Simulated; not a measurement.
Question: Successive ionisation energies (eV) of one element, from differences of total energies of ions in their ground configurations, starting at charge 88: 28907, 29365, 29824, 35700, 36282, 37111, 37550, 147807, 149555. Method: Dirac Kohn-Sham, PBE, spin-unpolarised, spherical densities, finite nucleus; open shells fill j = l - 1/2 first; Fermi nuclear charge, rms radius 5.82 fm (estimated from 0.836 A^(1/3) + 0.57 fm); computed with a radial shooting solver on a logarithmic mesh with Libxc functionals. Which element is it?

Answer: Berkelium (Z = 97). The first species listed is Bk88+ in [He] 2s2 2p5, the last Bk96+ in 1s1.

Cost: 9 timed runs behind this took 0.02 to 0.05 s of wall time each (median 0.03 s), on one thread (processor not recorded).
